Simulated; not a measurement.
Reactions of `CCBBO`.

Isolated molecules relaxed with PBE0-D4/def2-TZVP; ΔE leaves out vibrations. CBS: MP2 limit from def2 TZ/QZ plus the TZ coupled-cluster correction, frozen cores. This one scheme is used for every species. Double bonds are as drawn, so ΔE can hold a change between cis and trans. DFT in def2-TZVPP. B3LYP here is the variant with VWN-RPA as its local correlation; programs differ in this. Elements past krypton have def2 core potentials. For Ge, Se, Sn, Ti outer-core shells are correlated without core-valence functions, which leaves a few kJ/mol of doubt a bond. Scalar relativity is left out up to krypton. One conformer a species, not always the lowest.

```tsv
reaction	CCSD(T)/CBS(def2) (kcal/mol)
`CCBBO` + `[OH][Ti]([F])([Cl])[SeH]` → `C[O][Ti]([F])([Cl])[SeH]` + `CBBO`	?
`CCBBO` + `[SH][Sn][Cl]` → `OBBS` + `C[CH2][Sn][Cl]`	7.1
`CCBBO` + `BC(C)C` → `BBCC` + `CC(C)BO`	?
`CCBBO` + `CB([SiH3])[SiH3]` → `OBB[SiH3]` + `CCB(C)[SiH3]`	-2.4
`CCBBO` + `O[SiH3]` → `CCBO[SiH3]` + `BO`	-40.9
`CCBBO` + `CC(=O)O` → `CCBC(=O)O` + `CBO`	-15.2
`CCBBO` + `FCO[SiH3]` → `CCBO[SiH3]` + `OBCF`	-52.4
`CCBBO` + `CCC(=O)N(C)C` → `CBBO` + `CCCC(=O)N(C)C`	-2.8
`CCBBO` + `C/N=C(\C)O` → `C/N=C(\C)BO` + `CCBO`	-45.5
`CCBBO` + GeH₄ → `CC[BH][GeH3]` + `BO`	?
```

(1) Fill in the missing values. (An estimate is asked.)

Largest T1 diagnostic: 0.023, for `[OH][Ti]([F])([Cl])[SeH]`.

Results:

(1) Computed: `CCBBO` + `[OH][Ti]([F])([Cl])[SeH]` → `C[O][Ti]([F])([Cl])[SeH]` + `CBBO`: +5.8 kcal/mol; `CCBBO` + `BC(C)C` → `BBCC` + `CC(C)BO`: -5.6 kcal/mol; `CCBBO` + GeH₄ → `CC[BH][GeH3]` + `BO`: -5.9 kcal/mol.

Wall-clock times of runs on species here (4 to 21 atoms): PBE0-D4/def2-TZVPP single point (28 runs), 0.65 to 7.5 s each on 2 to 4 threads, plus one NVIDIA H100 GPU for 4 of the runs; PBE0-D4/def2-TZVP vibrational analysis (20 runs), 13 s to 5.3 min each on 2 to 4 threads, plus one NVIDIA H100 GPU for one of the runs. They ran on various AMD EPYC, Arm Neoverse and Intel Xeon processors (where recorded). Some hosts and some GPUs were shared, so the times are rough. The program was a development build.
